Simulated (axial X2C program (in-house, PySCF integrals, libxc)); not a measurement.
## Spin–orbit effects down a group: molecules with Al, MP2

Calculated with an axial X2C code built on PySCF integrals, spin-free (one-electron X2C) or two-component (2c: spin–orbit coupling with atomic mean-field Coulomb and Gaunt terms, which also bring small scalar terms), in Dyall basis sets with cores contracted in-house; open shells are unrestricted.

Basis sets: Al dyall-v3z, At dyall-cv3z, Br dyall-cv3z, Cl dyall-av3z, I dyall-cv3z. Frozen shells (counts by l): AlCl Cl 2s1p, Al 2s1p, 10 electrons correlated; AlBr Br 3s2p1d, Al 2s1p, 10 electrons correlated; AlI I 4s3p2d, Al 2s1p, 10 electrons correlated; AlAt At 5s4p3d1f, Al 2s1p, 10 electrons correlated. Where the outer core of a metal is frozen, bonds come out longer and ionisation energies lower.

```
molecule  spin-free state  Re (Å)  ωe (cm⁻¹)  De (eV)  2c state  Re 2c (Å)  ωe 2c (cm⁻¹)  De 2c (eV)
    AlCl   M_S = 0, Λ = 0   2.156      474.9     5.29     Ω = 0      2.156         474.8        5.25
    AlBr   M_S = 0, Λ = 0   2.313      379.9     4.63     Ω = 0      2.314         379.5        4.48
     AlI                ?       ?          ?        ?         ?          ?             ?           ?
    AlAt   M_S = 0, Λ = 0   2.643      294.2     3.58     Ω = 0      2.661         284.8        2.84
```

**Question.** Estimate the 2c Re and ωe of AlI as the mean of its neighbours in the table.

**Answer.** Re ≈ 2.487 Å, ωe ≈ 332.1 cm⁻¹. The MP2 runs give the row below, so the estimate misses by -0.071 Å and 14.9 cm⁻¹.

| molecule | spin-free state | Re (Å) | ωe (cm⁻¹) | De (eV) | 2c state | Re 2c (Å) | ωe 2c (cm⁻¹) | De 2c (eV) |
| --- | --- | --- | --- | --- | --- | --- | --- | --- |
| AlI | M_S = 0, Λ = 0 | 2.555 | 318.5 | 3.92 | Ω = 0 | 2.558 | 317.2 | 3.63 |

Each entry is the lowest single determinant of a limited PBE0 search at one distance. De goes to single-determinant-based atoms at the same level (for ions the charge split of lowest energy) and is withheld (n/a) where an atom does not fit its ground term or J level. Main or longest-lived isotopes.

Run times: 8 timed runs behind this (inputs of 2 atoms) needed 1.1 to 4.2 s of wall time each (median 2.4 s), on 1 to 2 threads of various Arm Neoverse and Intel Xeon processors. The hosts were shared, so the times are rough.
